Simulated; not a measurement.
A set of 12 reactions (ligand exchange), with CCSD(T)/CBS values in kJ/mol:

```csv
reaction,ΔE
`N=CB(O)Cl` + HCl → `OB(Cl)Cl` + `C=N`,-64.1
`C[SiH2]BO` + `SS` → `C[SiH2]SS` + `BO`,-91.1
`[NH2][In]([F])[SH]` + HBr → `[NH2][In]([F])[Br]` + H₂S,-40.8
`[SiH3]OC1[SiH2]S1` + `[SiH3][NH][AlH][Cl]` → `[SiH3][N]([SiH3])[AlH][Cl]` + `OC1[SiH2]S1`,23.7
`[SiH3][SiH2]S` + `[OH][Ga]([Cl])[Cl]` → `[SiH3][O][Ga]([Cl])[Cl]` + `[SiH3]S`,-95.5
`[BH2][GeH2][O][SiH2]F` + `N=C(N)F` → `BNC(=N)F` + `F[SiH2][O][GeH3]`,-137.5
`C[NH][AlH][Cl]` + `OBS` → `SB[O][AlH][Cl]` + CH₃NH₂,-46.7
`C[CH]([AlH2])OC=O` + `NCN` → `NC[NH][AlH2]` + `CCOC=O`,-122.6
`[CH3][In]([Cl])[C]#N` + H–F → `[CH3][In]([F])[Cl]` + `C#N`,-24.1
`O=[CH][GeH2][AlH2]` + H₂Se → `O=[CH][GeH2][SeH]` + `[AlH3]`,-25.3
`[Li][c]1ccccc1` + H–F → `[Li][F]` + `c1ccccc1`,-227.2
`CO[SiH2][SiH](O)F` + `C[SeH]` → `CO[SiH2][Se]C` + `O[SiH2]F`,-92.4
```

Calculated with an electronic-structure code (gas phase, PBE0-D4/def2-TZVP geometries, no zero-point term in ΔE). CCSD(T)/CBS adds triple-zeta CCSD(T) − MP2 to the extrapolated MP2 energy (def2 sets, frozen cores). This one scheme is used for every species. Functionals use def2-TZVPP. B3LYP here is the variant with VWN-RPA as its local correlation; programs differ in this. Elements past krypton have def2 core potentials. For Br, Ga, Ge, In, Li, Se outer-core shells are correlated without core-valence functions, which leaves a few kJ/mol of doubt a bond. Scalar relativity is left out up to krypton. One conformer a species, not always the lowest. Close contacts that the SMILES don't draw, and that count in the energies: O···Al 2.06 Å in `C[CH]([AlH2])OC=O`.

Problem. Give the mean, mean absolute and largest difference (level minus CCSD(T)/CBS, kJ/mol) for: r2SCAN-D4, PBE0-D4, B3LYP-D4, ωB97X-V, B2PLYP, PBE, B3LYP, HF/def2-TZVPP, MP2/def2-TZVPP, SCS-MP2/def2-TZVPP, CCSD(T)/def2-TZVPP, HF/CBS(def2), MP2/CBS(def2), CCSD/CBS(def2). (Estimate.)

Solution. Computed: 
```json
{"level": "r2SCAN-D4", "mean": "0.1", "mean absolute": "4.1", "largest": "-12.1"}
{"level": "PBE0-D4", "mean": "3.2", "mean absolute": "4.6", "largest": "18.3"}
{"level": "B3LYP-D4", "mean": "-1.5", "mean absolute": "3.9", "largest": "-13.1"}
{"level": "ωB97X-V", "mean": "-0.2", "mean absolute": "3.6", "largest": "9.2"}
{"level": "B2PLYP", "mean": "-2.3", "mean absolute": "4.5", "largest": "-10.1"}
{"level": "PBE", "mean": "5.5", "mean absolute": "9.1", "largest": "28.3"}
{"level": "B3LYP", "mean": "-1.1", "mean absolute": "6.6", "largest": "-17.4"}
{"level": "HF/def2-TZVPP", "mean": "-7.8", "mean absolute": "11.0", "largest": "-30.3"}
{"level": "MP2/def2-TZVPP", "mean": "-2.4", "mean absolute": "5.7", "largest": "9.8"}
{"level": "SCS-MP2/def2-TZVPP", "mean": "-3.0", "mean absolute": "4.6", "largest": "-14.0"}
{"level": "CCSD(T)/def2-TZVPP", "mean": "1.6", "mean absolute": "2.7", "largest": "8.0"}
{"level": "HF/CBS(def2)", "mean": "-8.6", "mean absolute": "11.9", "largest": "-33.0"}
{"level": "MP2/CBS(def2)", "mean": "-4.0", "mean absolute": "4.7", "largest": "-12.4"}
{"level": "CCSD/CBS(def2)", "mean": "-0.8", "mean absolute": "2.1", "largest": "-4.6"}
```

The largest T1 diagnostic in the set is 0.015, for `[NH2][In]([F])[SH]` (customary mark 0.02).

CCSD(T)/CBS is a level of theory with its own doubt, and the functionals carry their triple-zeta basis error, so these figures describe this set and don't rank the functionals.

Wall-clock times of runs on species here (2 to 13 atoms): PBE0-D4/def2-TZVPP single point (47 runs), 0.15 to 9.5 s each on 2 to 4 threads, plus one NVIDIA H100 GPU for 3 of the runs; B3LYP-D4/def2-TZVPP single point (47 runs), 0.25 to 11 s each on 2 to 4 threads, plus one NVIDIA H100 GPU for 3 of the runs; r2SCAN-D4/def2-TZVPP single point (47 runs), 0.45 to 12 s each on 2 to 4 threads, plus one NVIDIA H100 GPU for 3 of the runs; PBE0-D4/def2-TZVP relaxation (47 runs), 0.6 s to 3.4 min each on 2 to 4 threads, plus one NVIDIA H100 GPU for 4 of the runs; CCSD(T)/def2-TZVPP single point (47 runs), 0.25 s to 8.6 min each on 2 to 4 threads, plus one NVIDIA H100 GPU for 6 of the runs; PBE0-D4/def2-TZVP vibrational analysis (38 runs), 1.2 s to 4.2 min each on 2 to 4 threads, plus one NVIDIA H100 GPU for 2 of the runs. They ran on various AMD EPYC, Arm Neoverse and Intel Xeon processors (where recorded). Some hosts and some GPUs were shared with other jobs. The program was a development build.
